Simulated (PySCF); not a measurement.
AlF3H3N, neutral, multiplicity 1. Atoms are numbered in the order given.

```xyz
8

Al     0.0000     0.0000     0.2617
F      1.4234     0.8218     0.5618
F      0.0000    -1.6436     0.5618
F     -1.4234     0.8218     0.5618
N      0.0000     0.0000    -1.7489
H     -0.8295     0.4789    -2.1095
H      0.0000    -0.9579    -2.1095
H      0.8295     0.4789    -2.1095
```

Geometry: B3LYP-D3(BJ)/def2-SVP.

Level of theory: PBE0/pcSseg-1 run with PySCF.

GIAO shieldings, no solvent; atoms alike by connectivity are averaged. δ = σ(ref) − σ: ¹⁹F against CFCl3 (σ = 167.2 ppm); ¹⁵N against NH3 (σ = 267.4 ppm); ¹H against TMS (σ = 31.56 ppm), references at their B3LYP-D3(BJ)/def2-TZVP geometries, non-relativistic.

Computed chemical shifts:
```
nucleus       atoms  count  δ (ppm)
-------  ----------  -----  -------
¹⁹F      F2, F3, F4      3   -205.3
¹⁵N              N5      1     29.6
¹H       H6, H7, H8      3     2.40
```
